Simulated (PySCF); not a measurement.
## Multinuclear NMR of C4H11NO3Si

Atom-mapped SMILES (the numbers label the heavy atoms): `[CH3:1][N:2]([CH3:3])[SiH2:4][O:5][CH2:6][C:7](=[O:8])[OH:9]`; H(Xn) means a hydrogen on atom n.

Rapidly exchanging positions averaged, one conformer, no relativistic terms, isolated molecule. Geometry from GFN2-xTB; GIAO PBE0/pcSseg-1 shieldings; PySCF.

Question: What are the 29Si shifts?

Answer: 
| atoms | environment | σ (ppm) | δ (ppm) |
| --- | --- | --- | --- |
| Si4 | silicon bonded to N, O, 2 H | 376.7 | -29.6 |

Shieldings were converted by a linear fit to measured shifts: 29Si (scatter 8.9 ppm rms, 25.8 ppm with the 6 outliers that the fit left out vs TMS, solution or neat liquid). Occasional misses reach two or three times the rms, and more in compound classes unlike the fitted ones.

On a 500 MHz spectrometer 29Si resonates near 99.3 MHz, so 1 ppm is 99.3 Hz.

Question: What are the 15N shifts?

Answer: 
```
atoms                 environment  σ (ppm)  δ (ppm)
   N2  nitrogen bonded to 2 C, Si    247.4   -376.1
```

Shieldings were converted by a linear fit to measured shifts: 15N: δ = -148.07 − 0.921σ (rms 6.3 ppm, 71 shifts vs CH3NO2, solution or neat liquid). Occasional misses reach two or three times the rms, and more in compound classes unlike the fitted ones.

On a 500 MHz spectrometer 15N resonates near 50.7 MHz, so 1 ppm is 50.7 Hz.

Question: Predict the 17O NMR data.

Answer: 
```csv
atoms,environment,σ (ppm),δ (ppm)
O8,carbonyl oxygen,-98.9,356.8
O9,acid hydroxyl oxygen,138.3,140.7
O5,"oxygen bonded to C, Si",323.7,-28.1
```

Shieldings were converted by a linear fit to measured shifts: 17O (scatter 10.7 ppm rms, 12.2 ppm with the 3 outliers that the fit left out vs liquid water, solution or neat liquid). Occasional misses reach two or three times the rms, and more in compound classes unlike the fitted ones.

On a 600 MHz spectrometer 17O resonates near 81.3 MHz, so 1 ppm is 81.3 Hz.

In solution the two oxygens of a carboxylic acid exchange roles by proton transfer and give one 17O line. Hydrogen bonding in solution shields acid and N–H amide carbonyl oxygens by tens of ppm.

Timing: the PBE0/pcSseg-1 NMR shielding run behind this (20 atoms in its input) took 80 s on one thread of Arm Neoverse N1, with a peak memory of 1 GiB. The host was shared with other jobs.
